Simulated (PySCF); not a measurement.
A species of formula C5H12O2Si2 has this rotational fingerprint, computed with PBE0/pcSseg-1 in PySCF (dipole) on a GFN2-xTB geometry, gas phase:

```
Rotational constants : A = 1680, B = 912.4, C = 634.0 MHz
Dipole components    : |μa| = 2.29 D, |μb| = 1.15 D, |μc| = 0.25 D
Inertial defect      : -57.56 u·Å²
κ                    : -0.47
```

Task: Which structure is it? (One computed conformer of each.)
A. `[CH3:1][SiH:2]([CH3:3])/[CH:4]=[CH:5]/[C:6](=[O:7])[O:8][SiH3:9]` with C1–Si2–C4–C5 -120°, C4–C5–C6–O7 0°, C5–C6–O8–Si9 180°
B. `[CH2:1]=[CH:2][C@@:3]([CH:4]=[O:5])([CH2:6][SiH3:7])[O:8][SiH3:9]` with C1–C2–C3–C4 120°, C2–C3–C4–O5 -110°, C2–C3–C6–Si7 169°, C2–C3–O8–Si9 96°
C. `[CH3:1][CH:2]([CH3:3])[O:4][Si@H:5]([OH:6])[C:7]#[C:8][SiH3:9]` with C1–C2–O4–Si5 -95°, C2–O4–Si5–O6 174°, O4–Si5–O6–H -33°
D. `[CH3:1][CH2:2][C@H:3]1[SiH2:4][O:5][CH2:6][C:7](=[O:8])[SiH2:9]1` with C1–C2–C3–Si4 177°, C2–C3–Si4–O5 133°, C3–Si4–O5–C6 50°, Si4–O5–C6–C7 -55°, O5–C6–C7–O8 178°

Result: D. It is CC[C@H]1[SiH2]OCC(=O)[SiH2]1, an asymmetric top, point group C1. The candidates at the same level (rigid rotor, commonest isotopes):

```
                       SMILES  A (MHz)  B (MHz)  C (MHz)  μa (D)  μb (D)  μc (D)  Δ (u·Å²)  point group                        rotor
   C[SiH](C)/C=C/C(=O)O[SiH3]     3430    365.5    360.1    1.05    0.00    1.09   -126.58           Cs  near-prolate asymmetric top
C=C[C@@](C=O)(C[SiH3])O[SiH3]     1350     1001    821.4    0.42    2.88    0.54   -263.68           C1               asymmetric top
 CC[C@H]1[SiH2]OCC(=O)[SiH2]1     1680    912.4    634.0    2.29    1.15    0.25    -57.56           C1               asymmetric top
     CC(C)O[Si@H](O)C#C[SiH3]     1484    570.9    435.9    0.13    2.03    0.55    -66.51           C1               asymmetric top
```

`CC(C)O[Si@H](O)C#C[SiH3]` has B 37 % too low; `C=C[C@@](C=O)(C[SiH3])O[SiH3]` has C 30 % too high; `C[SiH](C)/C=C/C(=O)O[SiH3]` has A 104 % too high. No structure here is proved a minimum.

Timing: 4 timed runs behind this (PBE0/pcSseg-1 NMR shielding; inputs of 21 atoms) took 55 s to 2.6 min of wall time each, on one thread of various Arm Neoverse and Intel Xeon processors. The hosts were shared with other jobs.
